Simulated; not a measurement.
Reaction (redistribution): `C[SiH](O)[SiH2]O` + `F[SiH2]S[SiH3]` → `O[SiH2]S[SiH2]F` + `C[SiH](O)[SiH3]`

Computed with an electronic-structure code on PBE0-D4/def2-TZVP structures; ΔE is electronic, products minus reactants. CCSD(T)/CBS adds triple-zeta CCSD(T) − MP2 to the extrapolated MP2 energy (def2 sets, frozen cores). This one scheme is used for every species. DFT in def2-TZVPP. B3LYP here is the variant with VWN-RPA as its local correlation; programs differ in this. One conformer a species, not always the lowest.

Task: Is it downhill or uphill in electronic energy at CCSD(T)/CBS, and by how much? (An estimate is asked.)

Result: the program gave: Downhill: ΔE = -20.4 kJ/mol.

Task: What do these levels give: PBE-D4, r2SCAN-D4, PBE0-D4, B2PLYP, PBE, B3LYP, HF/def2-TZVPP, SCS-MP2/def2-TZVPP, HF/def2-QZVPP, MP2/def2-QZVPP, SCS-MP2/def2-QZVPP, MP2/CBS(def2)? (Best estimate.)

Result: The calculation gave: PBE-D4 -20.2, r2SCAN-D4 -21.4, PBE0-D4 -20.5, B2PLYP -19.9, PBE -20.2, B3LYP -19.3, HF/def2-TZVPP -19.7, SCS-MP2/def2-TZVPP -19.7, HF/def2-QZVPP -20.1, MP2/def2-QZVPP -20.8, SCS-MP2/def2-QZVPP -19.6, MP2/CBS(def2) -20.6 kJ/mol.

Largest T1 diagnostic among the species: 0.012.

Wall-clock times of runs on species here (9 to 13 atoms): PBE-D4/def2-TZVPP single point (4 runs), 2.7 to 4.9 s each; PBE0-D4/def2-TZVP vibrational analysis (3 runs), 2.3 to 8.5 min each. They ran on 2 to 4 threads of Arm Neoverse V1 or Arm Neoverse V2 (where recorded). Some hosts were shared with other jobs. The program was a development build.
